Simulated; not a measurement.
Geometry optimisation, RKS BHLYP-D4/STO-3G.

Input file:

```yaml
crystal:
  periodic: [false, false, false]
  atoms:
    - { symbol: C, position_ang: [-1.16935, 1.56308, -1.69296] }
    - { symbol: Si, position_ang: [0.0458, 0.59691, -1.00777] }
    - { symbol: C, position_ang: [0.80463, -0.55496, 0.30847] }
    - { symbol: "N", position_ang: [-0.11385, -0.81714, 1.42109] }
    - { symbol: H, position_ang: [0.67701, 1.06096, -2.21601] }
    - { symbol: H, position_ang: [1.07724, -1.53024, -0.11786] }
    - { symbol: H, position_ang: [1.71869, -0.12641, 0.74219] }
    - { symbol: H, position_ang: [-0.96824, -1.25377, 1.09154] }
    - { symbol: H, position_ang: [-0.37417, 0.04506, 1.88811] }
basis:
  gaussian: { orbitals: STO-3G }
hamiltonian:
  xc: { name: BHLYP }
  dispersion: d4
relax:
  f_tol: 0.02
  max_steps: 50
```

Run as:

```bash
$ dft run input.yaml --threads 1 --pin off --max-ram 2048MiB --backend cpu --events-out ev --progress --plain --runs-dir out
```

Where does it end, and by what steps?

The forces met the threshold. Limits of this set-up: minimal basis. After 8 steps the energy has fallen by 0.561 eV; C1 moved furthest, 0.62 Å.

```csv
step,energy less start (eV),largest force component (eV/Å),accepted
0,0.0000,1.136,yes
1,-0.2154,0.746,yes
2,-0.3869,1.167,yes
3,-0.4748,0.973,yes
4,-0.5366,0.817,yes
5,-0.5586,0.109,yes
6,-0.5609,0.054,yes
7,-0.5614,0.041,yes
8,-0.5615,0.009,yes
```

```xyz
9
Properties=species:S:1:pos:R:3
C -1.436 1.363 -1.170
Si 0.144 0.631 -1.134
C 0.774 -0.503 0.247
N -0.145 -0.790 1.399
H 1.078 0.869 -2.198
H 1.057 -1.469 -0.187
H 1.693 -0.077 0.666
H -1.031 -1.173 0.997
H -0.435 0.133 1.797
```

Run time: 16 s on 1 thread of Arm Neoverse V1, on a shared host, peak memory 0.12 GiB.
